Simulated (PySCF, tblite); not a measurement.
Isomers of C3H9ClOSi2, one GFN2-xTB conformer each. Single-point energies are computed at PBE0/pcSseg-1 (PySCF, gas phase, no added dispersion term), electronic only.

```
                     SMILES  GFN2-xTB relative energy (kJ/mol)
     C[Si@@H](C=O)[SiH2]CCl                              555.0
 C=C[C@@H](Cl)[SiH2][SiH2]O                              359.7
      CO[SiH2]/C=C\[SiH2]Cl                              238.5
     C=C[Si@@H](OC)[SiH2]Cl                              270.1
  C[C@@H]1C[SiH2]O[Si@H]1Cl                                0.0
   Cl[C@H]1CC[SiH2]O[SiH2]1                               94.8
  C=C[SiH2][C@H](Cl)[SiH2]O                              385.9
C[C@@H]1[SiH2]O[Si@@]1(C)Cl                              111.4
```

Conformers: `[CH3:1][Si@@H:2]([CH:3]=[O:4])[SiH2:5][CH2:6][Cl:7]` with C1–Si2–C3–O4 115°, C1–Si2–Si5–C6 89°, Si2–Si5–C6–Cl7 -52°; `[CH2:1]=[CH:2][C@@H:3]([Cl:4])[SiH2:5][SiH2:6][OH:7]` with C1–C2–C3–Cl4 134°, C2–C3–Si5–Si6 -176°, C3–Si5–Si6–O7 -166°, Si5–Si6–O7–H 180°; `[CH3:1][O:2][SiH2:3]/[CH:4]=[CH:5]\[SiH2:6][Cl:7]` with C1–O2–Si3–C4 -179°, O2–Si3–C4–C5 1°, C4–C5–Si6–Cl7 180°; `[CH2:1]=[CH:2][Si@@H:3]([O:4][CH3:5])[SiH2:6][Cl:7]` with C1–C2–Si3–O4 -17°, C2–Si3–O4–C5 -62°, C2–Si3–Si6–Cl7 64°; `[CH3:1][C@@H:2]1[CH2:3][SiH2:4][O:5][Si@H:6]1[Cl:7]` with C1–C2–C3–Si4 -158°, C2–C3–Si4–O5 26°, C3–Si4–O5–Si6 -8°, Si4–O5–Si6–Cl7 -127°; `[Cl:1][C@H:2]1[CH2:3][CH2:4][SiH2:5][O:6][SiH2:7]1` with Cl1–C2–C3–C4 -170°, C2–C3–C4–Si5 -66°, C3–C4–Si5–O6 34°, C4–Si5–O6–Si7 -10°; `[CH2:1]=[CH:2][SiH2:3][C@H:4]([Cl:5])[SiH2:6][OH:7]` with C1–C2–Si3–C4 8°, C2–Si3–C4–Cl5 -171°, Si3–C4–Si6–O7 177°, C4–Si6–O7–H -49°.

What does PBE0/pcSseg-1 give for the same structures?

```csv
SMILES,PBE0/pcSseg-1 E (Eh),PBE0/pcSseg-1 (kJ/mol),GFN2-xTB (kJ/mol),point group
C[C@@H]1[SiH2]O[Si@@]1(C)Cl,-1233.59990,0.0,111.4,C1
C[C@@H]1C[SiH2]O[Si@H]1Cl,-1233.59980,0.3,0.0,C1
Cl[C@H]1CC[SiH2]O[SiH2]1,-1233.54588,141.8,94.8,C1
CO[SiH2]/C=C\[SiH2]Cl,-1233.50787,241.6,238.5,near Cs
C=C[Si@@H](OC)[SiH2]Cl,-1233.50240,256.0,270.1,C1
C=C[SiH2][C@H](Cl)[SiH2]O,-1233.47344,332.0,385.9,C1
C=C[C@@H](Cl)[SiH2][SiH2]O,-1233.46149,363.4,359.7,C1
C[Si@@H](C=O)[SiH2]CCl,-1233.44553,405.3,555.0,C1
```

GFN2-xTB puts C[C@@H]1C[SiH2]O[Si@H]1Cl lowest instead; measured from each level's own lowest isomer, the values differ by up to 149.7 kJ/mol (C[Si@@H](C=O)[SiH2]CCl: 555.0 against 405.3). As drawn, the lowest has a four-membered ring and an Si–O bond, which the highest lacks; the highest has a C=O bond and an Si–Si bond, which the lowest lacks. Neighbours about 10 kJ/mol apart or less (C[C@@H]1[SiH2]O[Si@@]1(C)Cl and C[C@@H]1C[SiH2]O[Si@H]1Cl) can change places with a better method, another conformer or zero-point energy.

Which frontier levels, dipoles and rotational constants go with these structures?

```csv
SMILES,"HOMO (eV, PBE0/pcSseg-1)",LUMO (eV),dipole (D),"A, B, C (MHz)"
C[C@@H]1[SiH2]O[Si@@]1(C)Cl,-7.72,-0.25,2.60,"1989, 1139, 1005"
C[C@@H]1C[SiH2]O[Si@H]1Cl,-8.10,0.35,2.71,"1977, 1237, 841.1"
Cl[C@H]1CC[SiH2]O[SiH2]1,-7.80,0.03,2.05,"2759, 995.7, 768.2"
CO[SiH2]/C=C\[SiH2]Cl,-8.07,-1.03,3.87,"2772, 748.4, 599.8"
C=C[Si@@H](OC)[SiH2]Cl,-7.72,-1.00,3.12,"2309, 787.1, 644.6"
C=C[SiH2][C@H](Cl)[SiH2]O,-7.97,-0.61,1.33,"1826, 977.5, 692.7"
C=C[C@@H](Cl)[SiH2][SiH2]O,-7.40,-0.62,1.78,"2472, 742.3, 607.4"
C[Si@@H](C=O)[SiH2]CCl,-6.93,-1.47,1.25,"2380, 785.1, 635.1"
```

What happens when harmonic zero-point energies from GFN2-xTB frequencies are added?

| SMILES | ZPE (kJ/mol) | electronic (kJ/mol) | with ZPE (kJ/mol) |
| --- | --- | --- | --- |
| C[C@@H]1[SiH2]O[Si@@]1(C)Cl | 300.2 | 0.0 | 0.1 |
| C[C@@H]1C[SiH2]O[Si@H]1Cl | 299.8 | 0.3 | 0.0 |
| Cl[C@H]1CC[SiH2]O[SiH2]1 | 292.0 | 141.8 | 133.8 |
| CO[SiH2]/C=C\[SiH2]Cl | 282.1 | 241.6 | 223.7 |
| C=C[Si@@H](OC)[SiH2]Cl | 286.2 | 256.0 | 242.1 |
| C=C[SiH2][C@H](Cl)[SiH2]O | 276.9 | 332.0 | 308.8 |
| C=C[C@@H](Cl)[SiH2][SiH2]O | 277.7 | 363.4 | 341.0 |
| C[Si@@H](C=O)[SiH2]CCl | 279.3 | 405.3 | 384.5 |

The zero-point energies span 23.3 kJ/mol. C[C@@H]1C[SiH2]O[Si@H]1Cl becomes the lowest.

Wall times with 16 atoms in the input: PBE0/pcSseg-1 NMR shielding in PySCF (8 runs), 26 to 61 s each. They ran on one thread of various Arm Neoverse and Intel Xeon processors. The hosts were shared with other jobs, which can slow a run.
